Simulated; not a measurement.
Reactions of `COC(C)=N`.

Calculated with an electronic-structure code (gas phase, PBE0-D4/def2-TZVP geometries, no zero-point term in ΔE). CCSD(T)/CBS is the MP2 limit (def2-TZVPP, def2-QZVPP) plus CCSD(T) − MP2 in def2-TZVPP, frozen cores. This one scheme is used for every species, atoms too. Open shells (•) are unrestricted, without spin–orbit coupling. Spin–orbit coupling would lower the free atoms: a little for C, O. Bonds to Sc are less sure, by a few kJ/mol each and by 10 to 20 or more in all where they break to atoms, as the def2 sets lack core-valence functions. Scalar relativity is left out up to krypton. One conformer a species, not always the lowest.

Question: Order these by ΔE at CCSD(T)/CBS, lowest first. (Best estimate.)
A. `COC(C)=N` → 3 C• + 7 H• + N• + O•
B. `COC(C)=N` → `CN(C)C=O`
C. `COC(C)=N` + `O[SiH]([SiH3])Cl` → `CO[SiH]([SiH3])Cl` + `CC(=N)O`
D. `COC(C)=N` + `[NH2][Sc]([OH])[OH]` → `C[O][Sc]([NH2])[OH]` + `COC=N`
E. `COC(C)=N` + NH₃ → `CC(=N)N` + CH₃OH
F. `COC(C)=N` + `OBS` → `CC(=N)SBO` + CH₃OH
G. `COC(C)=N` → `NCC1CO1`
H. `COC(C)=N` + HCl → `COC(=N)Cl` + CH₄

Answer: B (-0.25 eV), C (+0.08 eV), E (+0.22 eV), F (+0.37 eV), H (+0.49 eV), D (+0.78 eV), G (+1.12 eV), A (+49.45 eV).

Largest T1 diagnostic: 0.016, for `[NH2][Sc]([OH])[OH]`.

Wall-clock times of runs on species here: PBE0-D4/def2-TZVP vibrational analysis (14 runs), 1.5 s to 3.2 min each. They ran on 2 to 4 threads of various AMD EPYC and Arm Neoverse processors (where recorded), plus one NVIDIA H100 GPU for one of the runs. Some shared hosts and GPUs; development build.
